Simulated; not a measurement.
All-electron atom: the uranium ion U4+ in [Rn] 5f2 (the NIST ground configuration).

Calculated with a radial shooting solver on a logarithmic mesh with Libxc functionals: scalar-relativistic Kohn-Sham, PBEsol, spin-unpolarised, spherical densities, finite nucleus; Fermi nuclear charge, rms radius 5.8571 fm.

Energy parts (eV):
part                       energy
total                  -760613.36
kinetic                 893155.64
electron-nucleus      -1920966.41
Hartree                 279813.43
exchange-correlation    -12616.01

Orbitals (lengths in bohr, moments of r in powers of bohr; <r^-3> diverges for s and p1/2):
| orbital | occ. | eigenvalue (eV) | <r^-3> |
|---|---|---|---|
| 1s | 2 | -115921.1 | - |
| 2s | 2 | -21709.50 | - |
| 2p | 6 | -18059.80 | 47470 |
| 3s | 2 | -5510.893 | - |
| 3p | 6 | -4497.062 | 11510 |
| 3d | 10 | -3613.477 | 1280 |
| 4s | 2 | -1432.890 | - |
| 4p | 6 | -1101.442 | 3027 |
| 4d | 10 | -766.7133 | 306.7 |
| 4f | 14 | -411.8547 | 68.47 |
| 5s | 2 | -348.4830 | - |
| 5p | 6 | -245.7604 | 718.2 |
| 5d | 10 | -137.2495 | 59.43 |
| 6s | 2 | -84.2092 | - |
| 6p | 6 | -58.2117 | 129.6 |
| 5f | 2 | -39.8373 | 6.335 |

The highest occupied level is 5f at -39.837 eV. The electron density at the nucleus is 6.756e+06 e/bohr^3 (large components only).

The calculation behind this took 0.17 s of wall time on one thread (processor not recorded).
